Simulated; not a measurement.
A made-up structure of C2H5NSi, closed shell:

```xyz
9
angstrom
C 0.8727 0.0713 -0.2799
Si 2.4996 0.0455 -0.7467
N -0.5533 -0.1748 0.2227
C -1.9121 -0.0935 0.5913
H 2.8171 -0.1373 -2.1187
H 3.4692 0.6324 0.1087
H -2.3531 0.8843 0.3687
H -2.5009 -0.8535 0.0667
H -2.0327 -0.2782 1.6642
```

It is relaxed with PBE-D4/def2-SVP and then PBE0-D4/def2-TZVP. Atoms count as bonded within 1.22 times the sum of their covalent radii (H–H: 0.88 Å). The end point is not checked to be a true minimum.

(1) Does its bonding change? (A judgement: the text doesn't fix the answer.)

Answers

(1) By the calculation: No: no bond forms or breaks.

Where it ends: The first stage lowers the energy by 3.53 eV in 19 steps. It ends as C₂H₅NSi (CN=C=[SiH2]):
```tsv
atom	x (Å)	y (Å)	z (Å)
C1	0.7560	-0.1357	-0.1738
Si2	2.5603	-0.4647	-0.5816
N3	-0.3601	-0.1192	0.1471
C4	-1.7130	-0.0411	0.5157
H5	2.3345	0.0946	-1.9726
H6	2.9360	0.8365	0.1000
H7	-2.1107	0.9504	0.2887
H8	-2.2845	-0.7921	-0.0321
H9	-1.8120	-0.2325	1.5855
```

For scale, one of the runs: PBE0-D4/def2-TZVP relaxation, 160 basis functions, launched by `dft run in.yaml --threads 2 --pin off --events-out ev --progress --plain --max-ram 4352MiB`. The run took about 31 s on 2 CPU threads of an Arm Neoverse V1 (shared host).
